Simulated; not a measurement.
The numbers below are computed, except where a source is named.
Problem. The mean radii <r> (bohr) of the occupied orbitals of an atom or ion are listed with their occupations. Code: a radial shooting solver on a logarithmic mesh with Libxc functionals. Model: Dirac Kohn-Sham, PBE, spin-unpolarised, spherical densities, finite nucleus; Fermi nuclear charge, rms radius of each element as measured or else 0.836 A^(1/3) + 0.57 fm.

| orbital | occ. | <r> |
|---|---|---|
| 1s1/2 | 2 | 0.009300 |
| 2s1/2 | 2 | 0.03733 |
| 2p1/2 | 2 | 0.02850 |

Name the element and its charge. Open shells, if any, fill j = l - 1/2 first.

Solution. Z = 115, moscovium, charge +109: Mc109+ in [He] 2s2 2p2. The 1s radius gives Z: for a bare nucleus <r> = (2 gamma + 1)/(2Z) with gamma = sqrt(1 - (Z/c)^2), 0.009077 bohr for Z = 115, and screening makes it slightly larger (0.009300 here). The occupations add up to 6, and the charge is Z minus that.

Run time: the calculation behind this took 0.06 s (wall time) on one thread of Arm Neoverse N1. The host was shared with other jobs, which can slow a run.
